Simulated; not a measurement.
Relaxation of Ti(OtBu)Cl3 (C₄H₉Cl₃OTi) with RKS PBE-D4/def2-SVP.

```sh
$ dft run in.yaml --threads 2 --pin off --events-out ev --progress --plain --max-ram 32768MiB --backend cuda --devices 0, --max-vram 18GiB
```

```yaml
crystal:
  periodic: [false, false, false]
  atoms:
    - {symbol: Ti, position_ang: [1.175350, -0.187390, -1.991320]}
    - {symbol: O, position_ang: [1.011800, 0.157460, -0.377220]}
    - {symbol: C, position_ang: [-0.064490, 0.106880, 0.515680]}
    - {symbol: C, position_ang: [-0.934940, -1.097580, 0.110020]}
    - {symbol: C, position_ang: [0.473560, -0.063260, 1.940830]}
    - {symbol: C, position_ang: [-0.849280, 1.418350, 0.364760]}
    - {symbol: H, position_ang: [-1.772940, -1.210500, 0.793250]}
    - {symbol: H, position_ang: [-1.315060, -0.950920, -0.908890]}
    - {symbol: H, position_ang: [-0.327990, -2.006850, 0.135520]}
    - {symbol: H, position_ang: [1.078930, -0.966680, 1.992660]}
    - {symbol: H, position_ang: [-0.343640, -0.136400, 2.651900]}
    - {symbol: H, position_ang: [1.098870, 0.787910, 2.200840]}
    - {symbol: H, position_ang: [-1.166400, 1.530500, -0.676160]}
    - {symbol: H, position_ang: [-0.207890, 2.258750, 0.627790]}
    - {symbol: H, position_ang: [-1.721550, 1.420120, 1.012330]}
    - {symbol: Cl, position_ang: [2.934420, 0.744840, -2.777470]}
    - {symbol: Cl, position_ang: [-0.424930, 0.476850, -3.237610]}
    - {symbol: Cl, position_ang: [1.356160, -2.282110, -2.376890]}
basis:
  gaussian: {orbitals: def2-SVP}
hamiltonian: {xc: pbe, dispersion: d4}
scf: {lower_state_search: "off"}
output: {orbitals: {seedname: orbitals}}
relax: {f_tol: 0.03, max_steps: 70}
```

Run time 20 s (2 threads of AMD EPYC 7R13 on a shared host and a share (18 GiB) of an NVIDIA H100 80GB HBM3), peak host memory 0.83 GiB.

Positions (Å) and forces (eV/Å) at steps 1, 2, 3, 4, 5, 6, 7 of 7:

```xyz
18
step=1 energy=-66984.5007 eV
Ti    1.175   -0.187   -1.991    1.191   -0.519   -3.237
O     1.012    0.157   -0.377    0.404    0.812    2.753
C    -0.064    0.107    0.516   -1.459   -0.046    1.128
C    -0.935   -1.098    0.110    0.436    0.410    0.116
C     0.474   -0.063    1.941    0.040    0.068   -0.824
C    -0.849    1.418    0.365    0.438   -0.508   -0.075
H    -1.773   -1.210    0.793   -0.566   -0.078    0.375
H    -1.315   -0.951   -0.909   -0.241   -0.028   -0.326
H    -0.328   -2.007    0.136    0.176   -0.444   -0.004
H     1.079   -0.967    1.993    0.350   -0.547    0.123
H    -0.344   -0.136    2.652   -0.543   -0.048    0.460
H     1.099    0.788    2.201    0.397    0.516    0.228
H    -1.166    1.530   -0.676   -0.218    0.112   -0.401
H    -0.208    2.259    0.628    0.316    0.532    0.152
H    -1.722    1.420    1.012   -0.574    0.019    0.405
Cl    2.934    0.745   -2.777    0.937    0.515   -0.246
Cl   -0.425    0.477   -3.238   -1.210    0.545   -0.607
Cl    1.356   -2.282   -2.377    0.125   -1.311   -0.019
18
step=2 energy=-66984.9836 eV
Ti    1.280   -0.187   -2.077    0.415   -0.215   -1.188
O     0.996    0.155   -0.414   -0.048    0.123    0.274
C    -0.102    0.099    0.497   -0.646    0.001    0.846
C    -0.994   -1.109    0.145    0.235    0.235   -0.135
C     0.492   -0.064    1.904    0.038    0.013   -0.277
C    -0.877    1.423    0.382    0.188   -0.214   -0.172
H    -1.823   -1.201    0.866   -0.116    0.014    0.123
H    -1.427   -0.989   -0.867   -0.037   -0.009   -0.050
H    -0.401   -2.040    0.166    0.043   -0.120   -0.001
H     1.096   -0.985    1.958    0.083   -0.150    0.040
H    -0.317   -0.124    2.649   -0.129   -0.011    0.151
H     1.140    0.794    2.150    0.100    0.127    0.053
H    -1.249    1.554   -0.650   -0.059    0.037   -0.068
H    -0.218    2.272    0.630    0.076    0.131    0.038
H    -1.735    1.428    1.073   -0.134   -0.012    0.112
Cl    3.110    0.804   -2.785    0.001    0.024    0.089
Cl   -0.440    0.537   -3.264    0.016   -0.018    0.093
Cl    1.468   -2.367   -2.365   -0.027    0.045    0.071
18
step=3 energy=-66985.0380 eV
Ti    1.330   -0.194   -2.121   -0.032    0.035    0.118
O     0.960    0.156   -0.447    0.020   -0.094   -0.401
C    -0.129    0.098    0.503   -0.116   -0.002    0.226
C    -1.020   -1.105    0.150    0.033    0.067    0.028
C     0.513   -0.068    1.889   -0.030    0.019   -0.074
C    -0.898    1.423    0.385    0.046   -0.042    0.016
H    -1.840   -1.194    0.890    0.004   -0.018   -0.006
H    -1.473   -0.981   -0.856    0.037    0.014    0.046
H    -0.432   -2.044    0.158   -0.016    0.023    0.007
H     1.110   -1.001    1.933   -0.024    0.018   -0.010
H    -0.274   -0.115    2.669    0.031    0.003   -0.016
H     1.182    0.787    2.115   -0.025   -0.024   -0.017
H    -1.300    1.551   -0.641    0.028   -0.022    0.045
H    -0.232    2.279    0.614   -0.023   -0.018   -0.002
H    -1.745    1.433    1.100    0.008    0.013   -0.012
Cl    3.177    0.836   -2.737   -0.060   -0.032    0.046
Cl   -0.424    0.526   -3.262    0.109   -0.042    0.003
Cl    1.492   -2.385   -2.344    0.008    0.105    0.002
18
step=4 energy=-66985.0493 eV
Ti    1.339   -0.192   -2.137   -0.051    0.059    0.243
O     0.938    0.148   -0.468   -0.106   -0.106   -0.284
C    -0.141    0.096    0.506    0.035    0.022    0.115
C    -1.037   -1.105    0.168    0.018    0.027   -0.013
C     0.520   -0.068    1.880    0.018    0.008   -0.029
C    -0.904    1.421    0.395    0.012   -0.007   -0.005
H    -1.853   -1.193    0.915    0.027    0.003   -0.018
H    -1.495   -0.980   -0.834    0.006   -0.005    0.014
H    -0.451   -2.045    0.173   -0.012    0.020    0.001
H     1.109   -1.006    1.918   -0.015    0.028    0.001
H    -0.255   -0.107    2.673    0.036    0.004   -0.036
H     1.197    0.784    2.092   -0.019   -0.033   -0.009
H    -1.312    1.547   -0.628    0.010    0.001    0.018
H    -0.235    2.276    0.618   -0.019   -0.026   -0.006
H    -1.748    1.437    1.115    0.027    0.000   -0.021
Cl    3.194    0.845   -2.710   -0.028   -0.013    0.031
Cl   -0.386    0.520   -3.319    0.055   -0.026    0.005
Cl    1.521   -2.377   -2.356    0.004    0.044   -0.005
18
step=5 energy=-66985.0596 eV
Ti    1.344   -0.193   -2.147   -0.014    0.082    0.232
O     0.892    0.134   -0.495   -0.121   -0.072   -0.138
C    -0.164    0.093    0.513    0.218    0.023   -0.138
C    -1.063   -1.102    0.186   -0.038   -0.037    0.043
C     0.540   -0.069    1.862   -0.038   -0.001    0.045
C    -0.916    1.421    0.405   -0.029    0.030    0.038
H    -1.869   -1.193    0.942    0.009    0.001   -0.008
H    -1.532   -0.975   -0.810   -0.007    0.006   -0.008
H    -0.478   -2.042    0.181    0.001    0.002   -0.001
H     1.121   -1.012    1.889   -0.005    0.010   -0.008
H    -0.210   -0.096    2.678    0.029    0.001   -0.014
H     1.231    0.777    2.049   -0.013   -0.014   -0.016
H    -1.330    1.546   -0.615   -0.003    0.000   -0.009
H    -0.241    2.273    0.619    0.001   -0.007   -0.002
H    -1.754    1.446    1.130    0.014   -0.001   -0.007
Cl    3.213    0.863   -2.631   -0.009    0.001    0.001
Cl   -0.341    0.499   -3.387    0.000    0.006   -0.009
Cl    1.558   -2.370   -2.370    0.007   -0.033   -0.001
18
step=6 energy=-66985.0651 eV
Ti    1.366   -0.190   -2.156   -0.087   -0.006    0.012
O     0.843    0.097   -0.526    0.030   -0.026   -0.038
C    -0.173    0.082    0.502   -0.117    0.033    0.102
C    -1.101   -1.104    0.221    0.032   -0.034   -0.082
C     0.547   -0.071    1.843    0.078   -0.006   -0.008
C    -0.918    1.418    0.408    0.004    0.034   -0.037
H    -1.892   -1.174    0.992    0.001    0.016    0.022
H    -1.586   -0.987   -0.769   -0.016   -0.007   -0.008
H    -0.526   -2.051    0.219   -0.007   -0.020   -0.004
H     1.126   -1.015    1.866    0.007   -0.003    0.011
H    -0.184   -0.087    2.676    0.001    0.006   -0.035
H     1.244    0.775    2.005    0.016   -0.007    0.017
H    -1.348    1.548   -0.604   -0.007   -0.002   -0.010
H    -0.227    2.260    0.607   -0.005    0.019   -0.002
H    -1.742    1.456    1.149    0.019   -0.014    0.003
Cl    3.226    0.904   -2.577    0.022    0.028    0.019
Cl   -0.290    0.499   -3.442    0.036   -0.016    0.023
Cl    1.635   -2.360   -2.413   -0.007    0.006    0.013
18
step=7 energy=-66985.0675 eV
Ti    1.366   -0.191   -2.157    0.010    0.009    0.009
O     0.832    0.093   -0.533   -0.005    0.008   -0.012
C    -0.179    0.083    0.501    0.023   -0.019   -0.006
C    -1.107   -1.105    0.220   -0.013    0.006    0.021
C     0.558   -0.072    1.834   -0.008   -0.003    0.002
C    -0.922    1.420    0.406    0.001    0.002    0.002
H    -1.887   -1.175    1.005   -0.004   -0.009   -0.008
H    -1.606   -0.984   -0.762   -0.003    0.006   -0.001
H    -0.534   -2.053    0.206    0.006    0.003    0.003
H     1.127   -1.022    1.857   -0.004    0.003   -0.005
H    -0.169   -0.078    2.670    0.007   -0.001    0.011
H     1.266    0.766    1.991   -0.003   -0.001   -0.009
H    -1.365    1.542   -0.602   -0.004   -0.001    0.002
H    -0.230    2.265    0.592   -0.001   -0.003   -0.001
H    -1.734    1.458    1.158   -0.004    0.009   -0.003
Cl    3.227    0.921   -2.533   -0.004   -0.005    0.000
Cl   -0.277    0.494   -3.457    0.001   -0.001   -0.002
Cl    1.636   -2.363   -2.396    0.004   -0.003   -0.003
```
